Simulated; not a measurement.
Nudged elastic band run: F2GeH4O

Input file:

```yaml
crystal:
  periodic: [false, false, false]
  atoms:
    - { symbol: Ge, position_ang: [-0.422416, 0.403933, -0.07104] }
    - { symbol: O, position_ang: [-0.732219, 0.239936, 1.658555] }
    - { symbol: H, position_ang: [-0.449913, -0.636071, 1.987798] }
    - { symbol: F, position_ang: [1.199258, -0.169934, -0.406169] }
    - { symbol: H, position_ang: [-0.621039, 1.852313, -0.528357] }
    - { symbol: F, position_ang: [-1.436024, -0.693229, -0.974867] }
    - { symbol: H, position_ang: [1.653789, -2.240666, 1.987856] }
    - { symbol: H, position_ang: [1.676266, -1.746982, 1.398126] }
basis:
  gaussian: { orbitals: def2-SVP }
hamiltonian:
  xc: pbe
neb:
  order_check: false
  images: 7
  f_tol: 0.05
  max_iterations: 60
  final_atoms:
    - { symbol: Ge, position_ang: [0.53134005, -0.0699383, -0.16321884] }
    - { symbol: O, position_ang: [-0.4141139, -0.39509334, 2.24997703] }
    - { symbol: H, position_ang: [-1.13638894, -0.8094167, 1.72819364] }
    - { symbol: F, position_ang: [0.94302626, 0.01209474, -1.87184104] }
    - { symbol: H, position_ang: [0.19800573, 1.37662678, 0.23355396] }
    - { symbol: F, position_ang: [-0.95257421, -1.04509841, -0.24320262] }
    - { symbol: H, position_ang: [1.67579, -0.89429605, 0.45812617] }
    - { symbol: H, position_ang: [0.02261701, -1.16557872, 2.66031371] }
  initial_path:
    images:
      - { positions_ang: [[-0.422416, 0.403933, -0.07104], [-0.732219, 0.239936, 1.658555], [-0.449913, -0.636071, 1.987798], [1.199258, -0.169934, -0.406169], [-0.621039, 1.852313, -0.528357], [-1.436024, -0.693229, -0.974867], [1.653789, -2.240666, 1.987856], [1.676266, -1.746982, 1.398126]] }
      - { positions_ang: [[-0.30750243, 0.3143721, -0.04731661], [-0.55347024, 0.15706415, 1.77859263], [-0.57476932, -0.56247057, 2.09994624], [1.3076507, -0.12964139, -0.42946468], [-0.6177085, 1.73447347, -0.50215814], [-1.28064777, -0.82956735, -0.89169628], [1.46644405, -2.057537, 1.62340963], [1.42770552, -1.61739342, 1.42058921]] }
      - { positions_ang: [[-0.19258887, 0.22481121, -0.02359321], [-0.37472149, 0.0741923, 1.89863027], [-0.69962563, -0.48887015, 2.21209447], [1.41604339, -0.08934878, -0.45276036], [-0.614378, 1.61663394, -0.47595929], [-1.12527155, -0.96590569, -0.80852556], [1.27909909, -1.874408, 1.25896326], [1.17914505, -1.48780483, 1.44305242]] }
      - { positions_ang: [[-0.0776753, 0.13525031, 0.00013018], [-0.19597273, -0.00867955, 2.0186679], [-0.82448195, -0.41526972, 2.32424271], [1.52443609, -0.04905617, -0.47605604], [-0.6110475, 1.49879441, -0.44976043], [-0.96989532, -1.10224404, -0.72535484], [1.09175414, -1.691279, 0.89451689], [0.93058457, -1.35821625, 1.46551562]] }
      - { positions_ang: [[0.03723827, 0.04568942, 0.02385357], [-0.01722398, -0.09155139, 2.13870554], [-0.94933827, -0.3416693, 2.43639095], [1.63282878, -0.00876356, -0.49935172], [-0.607717, 1.38095488, -0.42356157], [-0.81451909, -1.23858238, -0.64218412], [0.90440919, -1.50815, 0.53007051], [0.6820241, -1.22862766, 1.48797883]] }
      - { positions_ang: [[0.16076371, 0.01678249, -0.02291453], [-0.11644646, -0.16743688, 2.16652341], [-0.99610093, -0.45860615, 2.25934162], [1.46037815, -0.00354899, -0.84247405], [-0.40628632, 1.37987286, -0.25928269], [-0.84903287, -1.19021139, -0.54243874], [1.09725439, -1.35468652, 0.51208443], [0.51717233, -1.21286543, 1.78106255]] }
      - { positions_ang: [[0.28428916, -0.01212444, -0.06968263], [-0.21566894, -0.24332237, 2.19434128], [-1.0428636, -0.575543, 2.08229229], [1.28792752, 0.00166559, -1.18559638], [-0.20485564, 1.37879083, -0.09500381], [-0.88354665, -1.14184039, -0.44269337], [1.29009959, -1.20122303, 0.49409834], [0.35232055, -1.19710319, 2.07414627]] }
      - { positions_ang: [[0.4078146, -0.04103137, -0.11645073], [-0.31489142, -0.31920786, 2.22215916], [-1.08962627, -0.69247985, 1.90524296], [1.11547689, 0.00688017, -1.52871871], [-0.00342495, 1.37770881, 0.06927507], [-0.91806043, -1.0934694, -0.342948], [1.4829448, -1.04775954, 0.47611225], [0.18746878, -1.18134096, 2.36722999]] }
      - { positions_ang: [[0.53134005, -0.0699383, -0.16321884], [-0.4141139, -0.39509334, 2.24997703], [-1.13638894, -0.8094167, 1.72819364], [0.94302626, 0.01209474, -1.87184104], [0.19800573, 1.37662678, 0.23355396], [-0.95257421, -1.04509841, -0.24320262], [1.67579, -0.89429605, 0.45812617], [0.02261701, -1.16557872, 2.66031371]] }
```

Command:

```bash
$ dft run input.yaml --threads 2 --pin off --max-ram 3072MiB --backend cpu --events-out ev --progress --plain --runs-dir out
```

Output, in part (warnings, iteration lines, the closing report on the highest movable image, with atoms numbered from 0):

```
NEB end point (image 0): max|allowed force component| = 1.698e-2 eV/Å (the criterion of neb.relax_end_points is 1.000e-2)
NEB end point (image 8): max|allowed force component| = 2.816e-2 eV/Å (the criterion of neb.relax_end_points is 1.000e-2)
NEB iter   1: max|band force component| = 3.630e1 eV/Å  barrier→ = 7.8719 eV  barrier← = 7.9181 eV  Δτ_max = 0.2000 Å  (234 SCF iters)
NEB iter   2: max|band force component| = 6.303e0 eV/Å  barrier→ = 2.0859 eV  barrier← = 2.1320 eV  Δτ_max = 0.2000 Å  (228 SCF iters)
NEB iter   3: max|band force component| = 3.075e0 eV/Å  barrier→ = 1.5890 eV  barrier← = 1.6351 eV  Δτ_max = 0.2000 Å  (212 SCF iters)
NEB iter   4: max|band force component| = 1.333e0 eV/Å  barrier→ = 1.4998 eV  barrier← = 1.5459 eV  Δτ_max = 0.1887 Å  (202 SCF iters)
NEB iter   5: max|band force component| = 7.506e-1 eV/Å  barrier→ = 1.4346 eV  barrier← = 1.4807 eV  Δτ_max = 0.1015 Å  (195 SCF iters)
NEB iter   6: max|band force component| = 5.305e-1 eV/Å  barrier→ = 1.3223 eV  barrier← = 1.3685 eV  Δτ_max = 0.0630 Å  (191 SCF iters)
NEB iter   7: max|band force component| = 9.231e-1 eV/Å  barrier→ = 1.2215 eV  barrier← = 1.2676 eV  CI = image 5  Δτ_max = 0.2000 Å  (189 SCF iters)
NEB iter   8: max|band force component| = 1.075e0 eV/Å  barrier→ = 1.7778 eV  barrier← = 1.8239 eV  CI = image 5  Δτ_max = 0.1002 Å  (201 SCF iters)
NEB iter   9: max|band force component| = 9.688e-1 eV/Å  barrier→ = 1.7936 eV  barrier← = 1.8398 eV  CI = image 5  Δτ_max = 0.0738 Å  (193 SCF iters)
NEB iter  10: max|band force component| = 6.327e-1 eV/Å  barrier→ = 1.7677 eV  barrier← = 1.8138 eV  CI = image 5  Δτ_max = 0.0843 Å  (189 SCF iters)
NEB iter  11: max|band force component| = 2.220e-1 eV/Å  barrier→ = 1.7425 eV  barrier← = 1.7886 eV  CI = image 5  Δτ_max = 0.0449 Å  (192 SCF iters)
NEB iter  12: max|band force component| = 1.844e-1 eV/Å  barrier→ = 1.7358 eV  barrier← = 1.7819 eV  CI = image 5  Δτ_max = 0.0211 Å  (188 SCF iters)
NEB iter  13: max|band force component| = 1.699e-1 eV/Å  barrier→ = 1.7323 eV  barrier← = 1.7784 eV  CI = image 5  Δτ_max = 0.0336 Å  (189 SCF iters)
NEB iter  14: max|band force component| = 1.547e-1 eV/Å  barrier→ = 1.7286 eV  barrier← = 1.7747 eV  CI = image 5  Δτ_max = 0.0379 Å  (190 SCF iters)
NEB iter  15: max|band force component| = 8.900e-2 eV/Å  barrier→ = 1.7254 eV  barrier← = 1.7716 eV  CI = image 5  Δτ_max = 0.0402 Å  (190 SCF iters)
NEB iter  16: max|band force component| = 3.982e-2 eV/Å  barrier→ = 1.7226 eV  barrier← = 1.7688 eV  CI = image 5  Δτ_max = 0.0517 Å  (194 SCF iters)
NEB iter  17: max|band force component| = 9.395e-2 eV/Å  barrier→ = 1.7215 eV  barrier← = 1.7676 eV  CI = image 5  Δτ_max = 0.0258 Å  (29 SCF iters)
NEB iter  18: max|band force component| = 6.472e-2 eV/Å  barrier→ = 1.7190 eV  barrier← = 1.7652 eV  CI = image 5  Δτ_max = 0.0258 Å  (193 SCF iters)
NEB iter  19: max|band force component| = 6.413e-2 eV/Å  barrier→ = 1.7178 eV  barrier← = 1.7640 eV  CI = image 5  Δτ_max = 0.0129 Å  (191 SCF iters)
NEB iter  20: max|band force component| = 5.630e-2 eV/Å  barrier→ = 1.7171 eV  barrier← = 1.7632 eV  CI = image 5  Δτ_max = 0.0129 Å  (194 SCF iters)
NEB iter  21: max|band force component| = 4.890e-2 eV/Å  barrier→ = 1.7163 eV  barrier← = 1.7624 eV  CI = image 5  Δτ_max = 0.0129 Å  (194 SCF iters)
NEB iter  22: max|band force component| = 6.648e-2 eV/Å  barrier→ = 1.7154 eV  barrier← = 1.7615 eV  CI = image 5  Δτ_max = 0.0258 Å  (31 SCF iters)
NEB iter  23: max|band force component| = 6.757e-2 eV/Å  barrier→ = 1.7135 eV  barrier← = 1.7597 eV  CI = image 5  Δτ_max = 0.0516 Å  (187 SCF iters)
NEB iter  24: max|band force component| = 6.684e-2 eV/Å  barrier→ = 1.7100 eV  barrier← = 1.7561 eV  CI = image 5  Δτ_max = 0.0517 Å  (184 SCF iters)
NEB iter  25: max|band force component| = 8.644e-2 eV/Å  barrier→ = 1.7057 eV  barrier← = 1.7519 eV  CI = image 5  Δτ_max = 0.0258 Å  (187 SCF iters)
NEB iter  26: max|band force component| = 7.612e-2 eV/Å  barrier→ = 1.7036 eV  barrier← = 1.7497 eV  CI = image 5  Δτ_max = 0.0259 Å  (189 SCF iters)
NEB iter  27: max|band force component| = 7.415e-2 eV/Å  barrier→ = 1.7010 eV  barrier← = 1.7471 eV  CI = image 5  Δτ_max = 0.0259 Å  (191 SCF iters)
NEB iter  28: max|band force component| = 8.231e-2 eV/Å  barrier→ = 1.6982 eV  barrier← = 1.7444 eV  CI = image 5  Δτ_max = 0.0516 Å  (191 SCF iters)
NEB iter  29: max|band force component| = 9.303e-2 eV/Å  barrier→ = 1.6926 eV  barrier← = 1.7387 eV  CI = image 5  Δτ_max = 0.1033 Å  (190 SCF iters)
NEB iter  30: max|band force component| = 7.289e-2 eV/Å  barrier→ = 1.6844 eV  barrier← = 1.7305 eV  CI = image 5  Δτ_max = 0.1033 Å  (193 SCF iters)
NEB iter  31: max|band force component| = 1.083e-1 eV/Å  barrier→ = 1.6729 eV  barrier← = 1.7190 eV  CI = image 5  Δτ_max = 0.0518 Å  (198 SCF iters)
NEB iter  32: max|band force component| = 8.320e-2 eV/Å  barrier→ = 1.6656 eV  barrier← = 1.7117 eV  CI = image 5  Δτ_max = 0.0517 Å  (191 SCF iters)
NEB iter  33: max|band force component| = 9.159e-2 eV/Å  barrier→ = 1.6576 eV  barrier← = 1.7037 eV  CI = image 5  Δτ_max = 0.0514 Å  (193 SCF iters)
NEB iter  34: max|band force component| = 9.277e-2 eV/Å  barrier→ = 1.6503 eV  barrier← = 1.6964 eV  CI = image 5  Δτ_max = 0.1027 Å  (193 SCF iters)
NEB iter  35: max|band force component| = 1.183e-1 eV/Å  barrier→ = 1.6361 eV  barrier← = 1.6823 eV  CI = image 5  Δτ_max = 0.1022 Å  (195 SCF iters)
NEB iter  36: max|band force component| = 1.252e-1 eV/Å  barrier→ = 1.6265 eV  barrier← = 1.6727 eV  CI = image 5  Δτ_max = 0.1969 Å  (198 SCF iters)
NEB iter  37: max|band force component| = 1.760e-1 eV/Å  barrier→ = 1.6188 eV  barrier← = 1.6649 eV  CI = image 5  Δτ_max = 0.1004 Å  (198 SCF iters)
NEB iter  38: max|band force component| = 1.302e-1 eV/Å  barrier→ = 1.6063 eV  barrier← = 1.6525 eV  CI = image 5  Δτ_max = 0.1969 Å  (196 SCF iters)
NEB iter  39: max|band force component| = 1.664e-1 eV/Å  barrier→ = 1.6001 eV  barrier← = 1.6462 eV  CI = image 5  Δτ_max = 0.0999 Å  (199 SCF iters)
NEB iter  40: max|band force component| = 9.020e-2 eV/Å  barrier→ = 1.5937 eV  barrier← = 1.6398 eV  CI = image 5  Δτ_max = 0.0516 Å  (191 SCF iters)
NEB iter  41: max|band force component| = 7.121e-2 eV/Å  barrier→ = 1.5896 eV  barrier← = 1.6357 eV  CI = image 5  Δτ_max = 0.0553 Å  (190 SCF iters)
NEB iter  42: max|band force component| = 5.387e-2 eV/Å  barrier→ = 1.5868 eV  barrier← = 1.6329 eV  CI = image 5  Δτ_max = 0.0318 Å  (190 SCF iters)
NEB iter  43: max|band force component| = 5.693e-2 eV/Å  barrier→ = 1.5851 eV  barrier← = 1.6312 eV  CI = image 5  Δτ_max = 0.0159 Å  (187 SCF iters)
NEB iter  44: max|band force component| = 3.006e-2 eV/Å  barrier→ = 1.5844 eV  barrier← = 1.6305 eV  CI = image 5  Δτ_max = 0.0000 Å  (386 SCF iters)
Total energy: -64035.31878879 eV, -2353.2545607901 hartree
Atom 0 at     0.134311    -0.030990     0.062433 Å, force     0.005250     0.001084     0.006273 eV/Å
Atom 1 at    -0.446487    -0.611350     1.858601 Å, force     0.026780    -0.025622    -0.016677 eV/Å
Atom 2 at    -1.017000    -1.409896     1.880994 Å, force    -0.008531     0.003486    -0.002095 eV/Å
Atom 3 at     1.038291    -0.974924    -1.107999 Å, force    -0.006475    -0.006310     0.015628 eV/Å
Atom 4 at     0.265227     1.499048    -0.045937 Å, force    -0.001070     0.003676    -0.003684 eV/Å
Atom 5 at    -1.459108    -0.434961    -0.579088 Å, force    -0.010850     0.006221    -0.003784 eV/Å
Atom 6 at     1.573417    -0.347162     1.188033 Å, force    -0.003789     0.000176     0.007718 eV/Å
Atom 7 at     0.779051    -0.680465     1.794865 Å, force    -0.001314     0.017288    -0.003380 eV/Å
Dipole moment:    -0.017403    -0.000896     0.499695 e Å
```

The run converged. The band force fell under the threshold earlier too, but the program's further tests of the path sent the band on. Beside the main top the profile has a ripple of under 15 meV (maxima at images 1, 5), which may be a very shallow well or noise. Neighbouring images differ by up to 1.4 eV, so the band resolves the path poorly. A vibrational analysis at the climbing image gives one clearly imaginary mode, 1245i cm⁻¹: a first-order saddle point. The orbitals stay closed-shell, which can raise the energy where a bond breaks towards radicals; this wasn't checked here.

Final band (atoms are numbered from 1 in the order of the input):

```csv
image,path coordinate (Å),energy (kcal/mol),Ge1–O2 (Å),H7–H8 (Å),Ge1–H7 (Å)
0,0.00,0.0,1.76,0.77,3.94
1,1.24,0.5,1.77,0.77,4.25
2,2.47,0.3,1.77,0.77,3.47
3,3.71,0.9,1.77,0.77,3.53
4,4.95,3.5,1.78,0.77,2.80
5,6.18,36.5,1.97,1.05,1.85
6,7.02,13.7,2.37,1.67,1.59
7,7.86,2.5,2.59,2.12,1.55
8,8.70,-1.1,2.61,2.77,1.54
```

The run took 5.8 min on 2 threads of Arm Neoverse V2, with other jobs on the host, peak memory 0.13 GiB.
